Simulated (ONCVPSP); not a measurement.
Building the ONCV potential for Ce (Z = 58) (LDA (Perdew-Zunger), scalar-relativistic).

ONCVPSP 4.0.1 was run on this input:

```
# ATOM AND REFERENCE CONFIGURATION
# atsym  z   nc   nv     iexc    psfile
  Ce 58.00    9    6        3      upf
#
#   n    l    f
    1    0    2.00
    2    0    2.00
    2    1    6.00
    3    0    2.00
    3    1    6.00
    3    2   10.00
    4    0    2.00
    4    1    6.00
    4    2   10.00
    4    3    1.00
    5    0    2.00
    5    1    6.00
    5    2    1.00
    6    0    1.75
    6    1    0.25
#
# PSEUDOPOTENTIAL AND OPTIMIZATION
# lmax
    3
#
#   l,   rc,      ep,       ncon, nbas, qcut
    0    0.70    0.00    4    7   20.00
    1    2.80    0.00    4    6    4.70
    2    3.90    0.00    4    7    4.10
    3    1.70    0.00    4    9   11.80
#
# LOCAL POTENTIAL
# lloc, lpopt,  rc(5),   dvloc0
    4    4    0.60    6.00
#
# VANDERBILT-KLEINMAN-BYLANDER PROJECTORs
# l, nproj, debl
    0    2    1.00
    1    2    0.60
    2    2    0.40
    3    2    1.90
#
# MODEL CORE CHARGE
# icmod, fcfact, rcfact
    1    0.15    0.00
#
# LOG DERIVATIVE ANALYSIS
# epsh1, epsh2, depsh
   -3.00    5.00    0.02
#
# OUTPUT GRID
# rlmax, drl
    6.00    0.01
#
# TEST CONFIGURATIONS
# ncnf
    4
# nvcnf
#   n    l    f
    6
    4    3    1.00
    5    0    2.00
    5    1    6.00
    5    2    1.00
    6    0    2.00
    6    1    0.00
#
    6
    4    3    1.00
    5    0    2.00
    5    1    6.00
    5    2    1.00
    6    0    1.00
    6    1    0.00
#
    6
    4    3    1.00
    5    0    2.00
    5    1    6.00
    5    2    1.00
    6    0    0.00
    6    1    0.00
#
    6
    4    3    1.00
    5    0    2.00
    5    1    6.00
    5    2    0.00
    6    0    2.00
    6    1    0.00
#
```

Command:

```bash
oncvpsp.x < Ce.dat > Ce.out
```

The program printed (shortened: citation, most of the input echo, consistency checks and plot data are left out):

```
ONCVPSP  (Optimized Norm-Conservinng Vanderbilt PSeudopotential)
scalar-relativistic version 4.0.1

test_data: must have ncon+3 <= nbas <= ncon+5, l=   1
 for nproj=2
ERROR: test_data found   1 ERROR; stopping
```

The run stopped because the input breaks a rule of the program on the basis size: nbas must lie between ncon + 3 and ncon + 5.

The run took about 0.01 s on one core of a shared server CPU.
